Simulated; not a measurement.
All-electron atom: Fe V in [Ne] 3s2 3p5.75 3d4 4p0.25 (fractional occupations, a model configuration).

All-electron calculation, Dirac Kohn-Sham, exchange-only B88, spin-unpolarised, spherical densities, finite nucleus; open shells fill j = l - 1/2 first; Fermi nuclear charge, rms radius 3.7377 fm. Program: a radial shooting solver on a logarithmic mesh with Libxc functionals.

Energy parts (eV):
| part | energy |
|---|---|
| total | -34473.779 |
| kinetic | 34983.820 |
| electron-nucleus | -81189.054 |
| Hartree | 13173.186 |
| exchange | -1441.731 |

Orbitals (lengths in bohr, moments of r in powers of bohr; r(max) is where P^2 peaks):
orbital  occ.  eigenvalue (eV)      <r>   <1/r>   r(max)     <r^2>  small-component weight
1s1/2       2        -7063.091  0.05845   25.98  0.03826  0.004595                8.75e-03
2s1/2       2        -883.4161   0.2667   5.580   0.2225   0.08406                1.61e-03
2p1/2       2        -770.7083   0.2334   5.527   0.1780   0.06704                1.59e-03
2p3/2       4        -758.2144   0.2364   5.429   0.1805   0.06866                1.57e-03
3s1/2       2        -153.5956   0.7930   1.790   0.6945    0.7230                3.66e-04
3p1/2       2        -120.2304   0.8207   1.677   0.6985    0.7882                3.30e-04
3p3/2    3.75        -118.5706   0.8288   1.655   0.7053    0.8036                3.25e-04
3d3/2       4         -64.6486   0.9103   1.395   0.6703     1.021                2.40e-04
3d5/2       0         -64.4449   0.9130   1.391   0.6723     1.027                2.39e-04
4p1/2    0.25         -35.9195    2.310  0.5765    2.091     6.029                6.61e-05
4p3/2       0         -35.6762    2.326  0.5720    2.107     6.110                6.55e-05

The highest occupied level is 4p1/2 at -35.919 eV. The configuration is held as typed, so some empty levels lie below it. The density falls to 0.001 e/bohr^3 at r = 2.88 bohr.

The calculation behind this took 0.12 s of wall time on one thread of Arm Neoverse N1. The host was shared with other jobs, which can slow a run.
